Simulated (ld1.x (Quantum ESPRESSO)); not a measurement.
Th (Z = 90): excitation energies, all-electron against TM

ld1.x (Quantum ESPRESSO) 7.5 input, shortened:

```
&input
   title='Th', zed=90., rel=2, dft='PBE', iswitch=3,
   config='[Rn] 5f0 6d2 7s2 7p0', rel_dist='average'
 /
 &inputp
   pseudotype=2, tm=.true., lloc=-1, rcloc=1.20,
   nlcc=.true., rcore=1.20
 /
4
7S  1  0   2.00   0.00  2.90  2.90  0.0
7P  2  1   0.00   0.00  3.70  3.70  0.0
6D  3  2   2.00   0.00  4.10  4.10  0.0
5F  4  3   0.00   0.00  0.96  0.96  0.0
 &test
   configts(1)='5f0 6d2 7s2 7p0'
 /
```

Open shells are filled in proportion to 2j + 1 (rel_dist='average').

Energies are relative to the spin-unpolarised reference configuration 5f0 6d2 7s2 7p0; without spin polarisation the order of configurations can differ from experiment. Not all tests gave a result: 1 of 7 tests not solved or not reliable. Left out of the table: 5f0 6d1 7s0 7p0 (solver errors, printed error -5.0 eV).

```csv
valence configuration,charge,ΔE all-electron (eV),error AE − PS (meV)
5f0 6d2 7s1 7p0,+1,6.890,-5.4
5f0 6d2 7s0 7p0,+2,19.067,-56
5f0 6d3 7s1 7p0,0,1.424,-21
5f0 6d1 7s2 7p0,+1,6.188,-24
5f1 6d1 7s2 7p0,0,0.347,-409
```

Q: What are ΔE and the potential's error for 5f0 6d2 7s0 7p2?

A: ΔE = 6.544 eV all-electron; the error (AE − PS) is -26 meV.

Note: ghost states, extra bound levels that the all-electron valence spectrum of the same l lacks: f7/2 at -670.6 eV, s at -358.4 eV, p1/2 at -245.7 eV, p3/2 at -193.8 eV, s at -91.0 eV and 4 more. A true bound ghost makes a file unfit for plane-wave use.

Run time: the run behind this took 3.3 s on one thread (processor not recorded).
